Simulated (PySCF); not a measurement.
One of the candidates below gave these computed data.

All candidates are C5H11N3Si.

| technique | computed result |
| --- | --- |
| Dipole | 0.43 D [PBE0/pcSseg-1] |
| 13C NMR | chemical shifts (computed TMS as zero) by class: 163.3 (1 C), 139.1 (1 C), 30.4 (1 C), 26.4 (2 C) ppm [GIAO PBE0/pcSseg-1] |
| Rotational structure | rotational constants A, B, C: 3.711, 0.704, 0.683 GHz [GFN2-xTB] |
| 1H NMR | chemical shifts (computed TMS as zero) by class: 7.85 (1 H), 5.26 (3 H), 3.25 (1 H), 1.31 (6 H) ppm [GIAO PBE0/pcSseg-1] |
| NMR, other nuclei | isotropic shieldings of nuclei other than C and H, by class: -119 (1 N), -105 (1 N), 5 (1 N), 395 (1 Si) ppm [GIAO PBE0/pcSseg-1] |

Gas-phase values; electronic properties from PySCF, density fitting. Levels stand in brackets. Isolated species at its GFN2-xTB geometry (one conformer only). GFN2-xTB frequencies show an imaginary mode (28i cm⁻¹), so this geometry is no minimum at that level. NMR classes are plain means over equivalent atoms (diastereotopic ones count apart unless rotation or inversion swaps them), as if these changed places fast.

Question: Which candidate is it?
A. `CCCn1cc([SiH3])nn1`
B. `Cc1nncn1[SiH](C)C`
C. `CC(C)n1ncc([SiH3])n1`
D. `CC(C)c1cnn([SiH3])n1`

Answer: D. It is `CC(C)c1cnn([SiH3])n1`. Numbering: `[CH3:1][CH:2]([CH3:3])[c:4]1[cH:5][n:6][n:7]([SiH3:8])[n:9]1`. Its formula, C5H11N3Si, gives 3 degrees of unsaturation: 1 ring and 2 π bonds in the structure found (Kekulé form). 5 carbons fall into 4 classes; from least to most shielded: substituted aromatic carbon [C4] (163.3 ppm), aromatic CH next to a ring nitrogen [C5] (139.1 ppm), benzylic-type carbon [C2] (30.4 ppm), methyl carbon [C1/C3] (26.4 ppm, 2 C). Hydrogen classes from least to most shielded: 1 H on an aromatic CH next to a ring nitrogen, C5 (7.85 ppm), 3 H on an SiH3 silicon, Si8 (5.26 ppm), 1 H on a benzylic-type carbon, C2 (3.25 ppm), 6 H on 2 methyl carbons, C1/C3 (1.31 ppm). The other shieldings belong to: -119 ppm, pyridine-type nitrogen [N6]; -105 ppm, pyridine-type nitrogen [N9]; 5 ppm, pyrrole-type nitrogen [N7]; 395 ppm, SiH3 silicon [Si8]. By its constants the optimised geometry is an asymmetric top.

The others, at the same levels:
- `Cc1nncn1[SiH](C)C` fails: its computed 13C shifts are 154.5 (1 C), 146.6 (1 C), 15.1 (1 C), 0.1 (2 C) ppm, 1H shifts are 7.75 (1 H), 5.36 (1 H), 2.56 (3 H), 0.43 (6 H) ppm and rotational constant A is 2.177 GHz (against 3.711 GHz).
- `CCCn1cc([SiH3])nn1` fails: it has 5 carbon classes against 4; its computed 13C shifts are 139.8 (1 C), 138.0 (1 C), 52.7 (1 C), 29.0 (1 C), 13.5 (1 C) ppm, 1H shifts are 7.59 (1 H), 4.56 (3 H), 4.43 (2 H), 1.83 (2 H), 0.87 (3 H) ppm and rotational constant A is 3.140 GHz (against 3.711 GHz).
- `CC(C)n1ncc([SiH3])n1` fails: its computed 13C shifts are 147.6 (1 C), 137.4 (1 C), 57.9 (1 C), 25.4 (2 C) ppm, 1H shifts are 7.87 (1 H), 4.89 (1 H), 4.51 (3 H), 1.60 (6 H) ppm and dipole moment is 1.10 D (against 0.43 D).

Each candidate is one conformer, not necessarily the lowest. The conformers computed, where there is a choice (atom-mapped SMILES and torsion angles):
- `[CH3:1][CH:2]([CH3:3])[c:4]1[cH:5][n:6][n:7]([SiH3:8])[n:9]1`: C1–C2–C4–C5 62°
- `[CH3:1][c:2]1[n:3][n:4][cH:5][n:6]1[SiH:7]([CH3:8])[CH3:9]`: C5–N6–Si7–C8 60°
- `[CH3:1][CH2:2][CH2:3][n:4]1[cH:5][c:6]([SiH3:7])[n:8][n:9]1`: C1–C2–C3–N4 65°, C2–C3–N4–C5 -95°
- `[CH3:1][CH:2]([CH3:3])[n:4]1[n:5][cH:6][c:7]([SiH3:8])[n:9]1`: C1–C2–N4–N5 -60°

Time and hardware: 4 timed runs behind this (PBE0/pcSseg-1 NMR shielding; inputs of 20 atoms) took 1.8 to 2.6 min of wall time each, on one thread (processor not recorded).
